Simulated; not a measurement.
Correlation energies from several functionals, in hartree. Species: Yb [Xe] 4f14 6s2; Md41+ [Kr] 4d10 4f14. Calculated with a radial shooting solver on a logarithmic mesh with Libxc functionals: non-relativistic Kohn-Sham, PBE, spin-polarised, spherical densities, point nucleus. Every spin shell is full or empty, so the densities are truly spherical. Functionals are evaluated on that one density, not self-consistently.

functional       Yb    Md41+
PW92        -7.1096  -7.5829
Wigner      -3.7651  -3.3390
PBEsol      -4.6353  -4.6528
LYP         -3.7358  -3.5146
AM05        -6.6764  -7.1728
OP (B88)    -3.6472  -3.5314
TPSS        -4.1278  -4.1492
revTPSS     -4.1678  -4.1680
SCAN        -4.1972  -4.1369
r2SCAN      -4.2156  -4.1301
B95         -5.1153  -5.5693

Of two timed runs behind this, the shorter took 0.19 s of wall time and the longer 0.3 s, on one thread of Arm Neoverse V2. The hosts were shared with other jobs, which can slow a run.
